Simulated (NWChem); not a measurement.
System meant: C2H8BFO; SMILES of its parts FB(C)C.O

Here is an NWChem input.

```
start job
memory heap 200 mb stack 900 mb global 1100 mb
geometry units angstroms noautoz
  B      0.006949     0.227766     0.128917
  F     -0.007437    -0.224401     1.441789
  C      1.407429     0.807164    -0.356691
  H      2.265423     0.184687    -0.047819
  H      1.560992     1.795424     0.108715
  H      1.460037     0.953370    -1.446756
  C     -1.355879     0.889613    -0.358531
  H     -2.249905     0.319364    -0.050976
  H     -1.398178     1.038951    -1.448624
  H     -1.450935     1.885174     0.106937
  O     -0.040603    -1.381931    -0.686762
  H     -0.824131    -1.818420    -0.322732
  H      0.712822    -1.865637    -0.318788
end
basis spherical
  * library def2-svp
end
dft
  odft
  mult 2
  xc b3lyp
  iterations 150
  mulliken
end
task dft energy
```

End of the output:

```
                                 NWChem DFT Module
                                 -----------------

 Summary of "ao basis" -> "ao basis" (spherical)
 ------------------------------------------------------------------------------
       Tag                 Description            Shells   Functions and Types
 ---------------- ------------------------------  ------  ---------------------
 B                          def2-svp                 6       14   3s2p1d
 F                          def2-svp                 6       14   3s2p1d
 C                          def2-svp                 6       14   3s2p1d
 H                          def2-svp                 3        5   2s1p
 O                          def2-svp                 6       14   3s2p1d

 Summary of "ao basis" -> "ao basis" (spherical)
 ------------------------------------------------------------------------------
       Tag                 Description            Shells   Functions and Types
 ---------------- ------------------------------  ------  ---------------------
 B                          def2-svp                 6       14   3s2p1d
 F                          def2-svp                 6       14   3s2p1d
 C                          def2-svp                 6       14   3s2p1d
 H                          def2-svp                 3        5   2s1p
 O                          def2-svp                 6       14   3s2p1d

  number of electrons :                   42
  multiplicity        :                    2
 ------------------------------------------------------------------------
  no. of electrons and multiplicity not compatible                  42
 ------------------------------------------------------------------------
 ------------------------------------------------------------------------
  current input line :
    28: task dft energy
 ------------------------------------------------------------------------
 ------------------------------------------------------------------------
 There is an error in the input file
 ------------------------------------------------------------------------
 For more information see the NWChem manual at https://nwchemgit.github.io

0: no. of electrons and multiplicity not compatible:Received an Error in Communication
```

Problem. What is wrong, and how is it mended?

Solution. The program refused the input. Cause: the multiplicity doesn't fit the number of electrons (an even count wants an odd multiplicity, and the reverse). This input runs:
```
start job
memory heap 200 mb stack 900 mb global 1100 mb
geometry units angstroms noautoz
  B      0.006949     0.227766     0.128917
  F     -0.007437    -0.224401     1.441789
  C      1.407429     0.807164    -0.356691
  H      2.265423     0.184687    -0.047819
  H      1.560992     1.795424     0.108715
  H      1.460037     0.953370    -1.446756
  C     -1.355879     0.889613    -0.358531
  H     -2.249905     0.319364    -0.050976
  H     -1.398178     1.038951    -1.448624
  H     -1.450935     1.885174     0.106937
  O     -0.040603    -1.381931    -0.686762
  H     -0.824131    -1.818420    -0.322732
  H      0.712822    -1.865637    -0.318788
end
basis spherical
  B library def2-svp
  F library def2-svp
  C library def2-svp
  H library def2-svp
  O library def2-svp
end
dft
  xc b3lyp
  iterations 150
  mulliken
end
task dft energy
```
It converges to -280.81955 Ha (B3LYP/def2-SVP).
